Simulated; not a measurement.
Isoelectronic series with 17 electrons, each ion in its NIST ground configuration. Method: Dirac Kohn-Sham, PBE, spin-unpolarised, spherical densities, point nucleus; open shells fill j = l - 1/2 first; computed with a radial shooting solver on a logarithmic mesh with Libxc functionals. Total energies (hartree) and mean radii <r> (bohr) (* marks an orbital that is empty in some or all of the ions):

| ion | configuration | E (hartree) | 3d3/2* | 3p3/2 | 3p1/2 | 3s1/2 | 2p3/2 |
|---|---|---|---|---|---|---|---|
| Cu12+ | [Ne] 3s2 3p5 | -1593.13900 | 0.5896 | 0.6285 | 0.6226 | 0.6278 | 0.2064 |
| Ge15+ | [Ne] 3s2 3p5 | -1988.21301 | 0.4998 | 0.5439 | 0.5378 | 0.5476 | 0.1835 |
| Br18+ | [Ne] 3s2 3p5 | -2429.09970 | 0.4344 | 0.4795 | 0.4731 | 0.4854 | 0.1652 |
| Sr21+ | [Ne] 3s2 3p5 | -2916.42072 | 0.3844 | 0.4288 | 0.4222 | 0.4356 | 0.1501 |
| Nb24+ | [Ne] 3s2 3p5 | -3450.88021 | 0.3449 | 0.3878 | 0.3808 | 0.3948 | 0.1376 |
| Ru27+ | [Ne] 3s2 3p5 | -4033.26986 | 0.3128 | 0.3539 | 0.3466 | 0.3607 | 0.1269 |
| Ag30+ | [Ne] 3s2 3p5 | -4664.47552 | 0.2861 | 0.3254 | 0.3177 | 0.3317 | 0.1177 |
| Sn33+ | [Ne] 3s2 3p5 | -5345.48532 | 0.2636 | 0.3011 | 0.2930 | 0.3068 | 0.1098 |
| I36+ | [Ne] 3s2 3p5 | -6077.39939 | 0.2443 | 0.2801 | 0.2716 | 0.2851 | 0.1028 |
| Ba39+ | [Ne] 3s2 3p5 | -6861.4413 | 0.2276 | 0.2618 | 0.2529 | 0.2661 | 0.09665 |
| Pr42+ | [Ne] 3s2 3p5 | -7698.9716 | 0.2130 | 0.2457 | 0.2363 | 0.2492 | 0.09115 |
| Sm45+ | [Ne] 3s2 3p5 | -8591.5040 | 0.2000 | 0.2313 | 0.2215 | 0.2340 | 0.08623 |
| Tb48+ | [Ne] 3s2 3p5 | -9540.7240 | 0.1885 | 0.2185 | 0.2082 | 0.2204 | 0.08179 |
| Er51+ | [Ne] 3s2 3p5 | -10548.5122 | 0.1782 | 0.2070 | 0.1962 | 0.2080 | 0.07776 |
| Lu54+ | [Ne] 3s2 3p5 | -11616.9708 | 0.1689 | 0.1966 | 0.1853 | 0.1968 | 0.07409 |
| W57+ | [Ne] 3s2 3p5 | -12748.4572 | 0.1605 | 0.1871 | 0.1753 | 0.1865 | 0.07073 |
| Ir60+ | [Ne] 3s2 3p5 | -13945.6231 | 0.1528 | 0.1784 | 0.1662 | 0.1769 | 0.06764 |
| Hg63+ | [Ne] 3s2 3p5 | -15211.4642 | 0.1458 | 0.1705 | 0.1577 | 0.1681 | 0.06480 |
| Bi66+ | [Ne] 3s2 3p5 | -16549.3806 | 0.1393 | 0.1631 | 0.1498 | 0.1600 | 0.06216 |
| Rn69+ | [Ne] 3s2 3p5 | -17963.2528 | 0.1333 | 0.1564 | 0.1424 | 0.1523 | 0.05972 |
| Ac72+ | [Ne] 3s2 3p5 | -19457.5377 | 0.1278 | 0.1501 | 0.1356 | 0.1452 | 0.05744 |
| U75+ | [Ne] 3s2 3p5 | -21037.3923 | 0.1227 | 0.1442 | 0.1291 | 0.1384 | 0.05531 |
| Am78+ | [Ne] 3s2 3p5 | -22708.8342 | 0.1179 | 0.1388 | 0.1230 | 0.1321 | 0.05333 |
| Cf81+ | [Ne] 3s2 3p5 | -24478.9545 | 0.1134 | 0.1337 | 0.1172 | 0.1261 | 0.05146 |

Time and hardware: 24 timed runs behind this took 0.07 to 0.08 s of wall time each (median 0.07 s), on one thread (processor not recorded).
